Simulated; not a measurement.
System: Pd, charge 0, multiplicity 1.

Property: triplet-singlet gap (E(triplet) - E(singlet); each state is the SCF solution reached for its spin), in kcal/mol. Conventions: valence correlation only, UHF/UKS for unpaired electrons, spin-orbit terms neglected. Frozen are the shells of the preceding noble gas and the d and f shells that filled before the atom's block. Past Kr the def2 sets carry scalar-relativistic core potentials. CBS marks a two-point X^-3 extrapolation of the correlation energy; Hartree-Fock from the larger set.

```
level                 program  triplet-singlet gap (kcal/mol)
--------------------  -------  ------------------------------
r2SCAN/def2-TZVPD     unnamed                            12.3
CAM-B3LYP/def2-TZVPD  unnamed                            17.6
wB97X-V/def2-TZVPD    unnamed                            22.6
B2PLYP/def2-TZVPD     unnamed                            18.2
```

Q: What does CCSD(T)/CBS(def2-TZVPPD,def2-QZVPPD) give?

A: 22.8 kcal/mol
